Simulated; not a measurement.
A geometry optimisation was started from the structure below. [disilazane]+, multiplicity 4.

```xyz
10

Si     1.4813    -0.2787     0.3152
N      0.0813    -0.1053    -0.5475
Si    -1.5294     0.3614    -0.1246
H      2.6021    -0.3788    -0.6021
H      1.6396     0.9377     1.1762
H      1.4617    -1.4964     1.2518
H      0.0775    -0.5802    -1.4567
H     -2.1932    -0.6412     0.6575
H     -2.2312     0.5893    -1.3671
H     -1.3897     1.5923     0.6972
```
Charge +1, spin multiplicity 4.

Question: What does the optimisation end at, by PBE0/def2-TZVP, unrestricted?

Answer: After 36 energy evaluations the energy has fallen by 100.3 kcal/mol and it ends as a complex of H6NSi2 + H (closest contact Si1···H5 2.5 Å, total charge +1). Against the intended bonding: No longer counted as bonds: Si1–H5 (1.50 → 2.46 Å). The end point (Cs): minimum of the loosely bound pieces.

Final geometry:
```xyz
10

Si     1.3200     0.0517     0.5517
N     -0.2204    -0.3601    -0.3561
Si    -1.8355     0.4701    -0.3605
H      2.2663     0.2483    -0.5839
H      3.5883     0.1481     1.5053
H      1.5176    -1.1971     1.3424
H     -0.1648    -1.1899    -0.9556
H     -2.7558    -0.6006     0.0910
H     -2.0211     0.8162    -1.7899
H     -1.6945     1.6134     0.5554
```

At this level the state lies 93.2 kcal/mol above the end found at multiplicity 2. At the end point <S²> = 3.76. Which piece holds the charge and spin is not read from the run. Distances between the pieces and their soft modes are only loosely converged. Bonds are judged by distance (1.2 times the sum of covalent radii, 1.32 for bridging hydrogen, 1.5 where pieces are held stiffly; atoms across a flat four-ring of two O, N, S or halogen bridges, and doubly bridged s-block atoms, are not joined).

The first relaxation and Hessian took about 7 core-minutes (a rough figure).
